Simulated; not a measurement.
Values are calculated unless marked as measured or tabulated.
All-electron atom: U XXXVIII in [Kr] 4d10 4f9.

Code: a radial shooting solver on a logarithmic mesh with Libxc functionals. Model: non-relativistic Kohn-Sham, LDA (Slater exchange, VWN5 correlation), spin-polarised, spherical densities, point nucleus; open shells are filled with parallel spins first (spin-orbit coupling, left out, can overturn this in heavy ions); relativity is left out, which matters for an element this heavy.

Energy parts (hartree):
total: -24930.1075
kinetic: 24924.8941
electron-nucleus: -56385.9744
Hartree: 6902.8627
exchange-correlation: -371.8898

Orbitals (lengths in bohr, moments of r in powers of bohr; r(90%) holds 90 % of the orbital's charge):
orbital  occ.  eigenvalue (hartree)  r(90%)
1s down     1             -3738.048  0.0292
1s up       1             -3738.047  0.0292
2s up       1             -688.1207   0.105
2s down     1             -688.0890   0.105
2p up       3             -667.5178  0.0935
2p down     3             -667.4985  0.0935
3s up       1             -208.5638   0.248
3s down     1             -208.2257   0.248
3p up       3             -198.5227   0.240
3p down     3             -198.2139   0.240
3d up       5             -179.7485   0.216
3d down     5             -179.5210   0.215
4s up       1             -84.30718   0.499
4s down     1             -83.98995   0.500
4p up       3             -79.65868   0.501
4p down     3             -79.33956   0.501
4d up       5             -71.06288   0.499
4d down     5             -70.73174   0.500
4f up       7             -59.47551   0.479
4f down     2             -59.08823   0.481

The highest occupied level is 4f down at -1607.9 eV. Spin moment in Bohr magnetons: 5. For comparison, the ionisation energy in NIST's Atomic Spectra Database is 1590 eV (theoretical). In exact Kohn-Sham theory the highest level is minus the ionisation energy; the functional's error, spin-orbit coupling or QED terms that a run lacks, the filling of open shells and the uncertainty of a tabulated value can all part the two. Virial ratio -V/T = 2.00021. The electron density at the nucleus is 5.608e+05 e/bohr^3. The spin density at the nucleus is -6.30 e/bohr^3 (1s -0.01, 2s -3.46, 3s -11.24, 4s 8.41). The density falls to 0.001 e/bohr^3 at r = 1.03 bohr.

Time and hardware: the calculation behind this took 0.17 s (wall time) on one thread (processor not recorded).
